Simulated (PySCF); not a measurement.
**Spin-Hamiltonian simulation**

Molecule: Cu(CO)Ph ([O+]#[C-]->[Cu][c]1ccccc1, C7H5CuO).

Bonds: Cu1-C2 1.843 Å, Cu1-C4 1.909 Å, C2-O3 1.130 Å, C4-C5 1.409 Å, C4-C9 1.409 Å, C5-C6 1.395 Å, C6-C7 1.394 Å, C7-C8 1.394 Å, C8-C9 1.396 Å. C5 carries H10; C6 carries H11; C7 carries H12; C8 carries H13; C9 carries H14.

All values are calculated (PySCF 2.14.0 with density-fitted response routines): PBE0-D3(BJ)/def2-SVP geometry, shieldings: GIAO B3LYP/pcSseg-1 (pcSseg-2 on Cu), couplings computed with PBE/pcJ-1 (pcSseg-1 on Cu) (without the spin–dipole term). One conformer, averaged over atoms made equivalent by symmetry, fast rotation or ring inversion, non-relativistic Hamiltonian, gas phase.

Shifts are taken against calculated references (same method and geometry level): 1H (σref 31.38) vs TMS.

The 5-spin Hamiltonian (Zeeman plus full scalar coupling among like nuclei) was diagonalised exactly; lines are Lorentzian, 0.4 Hz wide, and the maxima above 3 % are listed with the tallest set to 100.

Peak list at 600 MHz for the spins H10/H11/H12/H13/H14:
Hz from δ = 0 (height): 4487.7 (14), 4486.8 (76), 4485.4 (91), 4484.8 (45), 4484.2 (25), 4480.4 (26), 4479.9 (25), 4478.8 (90), 4477.9 (56), 4477.3 (80), 4281.6 (12), 4280.2 (23), 4278.7 (12), 4274.7 (16), 4273.4 (20), 4272.6 (47), 4271.8 (19), 4270.6 (17), 4266.5 (23), 4265.1 (43), 4263.6 (22), 4231.7 (50), 4231.2 (60), 4230.6 (31), 4230.1 (30), 4224.8 (37), 4224.3 (69), 4223.6 (100), 4222.4 (24), 4217.4 (19), 4216.8 (19), 4216.2 (42), 4215.4 (36)

Q: Extract the chemical shifts and coupling constants behind this pattern (give the signs of the calculation).

A: 
Shifts (ppm): H10/H14 7.47, H11/H13 7.04, H12 7.12.
Couplings (Hz): H10–H11, H13–H14: 7.5; H10–H12, H12–H14: 1.4; H10–H13, H11–H14: 0.6; H10–H14: 0.7; H11–H12, H12–H13: 7.6; H11–H13: 1.3.
These are the parameters used. A line list fixes at most the relative signs, and those only where coupling is strong; other parameter sets or atom labellings may fit too, and couplings well below the line width leave little trace. Those between chemically equivalent but magnetically inequivalent protons (AA′, BB′) do shape the pattern.

Wall-clock times with 14 atoms in the input: B3LYP/pcSseg-1 Cu:pcSseg-2 NMR shielding, 49 s; PBE/pcJ-1 Cu:pcSseg-1 indirect spin-spin coupling, 79 s. They ran on one thread of Arm Neoverse V1. Each time covers all that its run computed. The hosts were shared with other jobs.
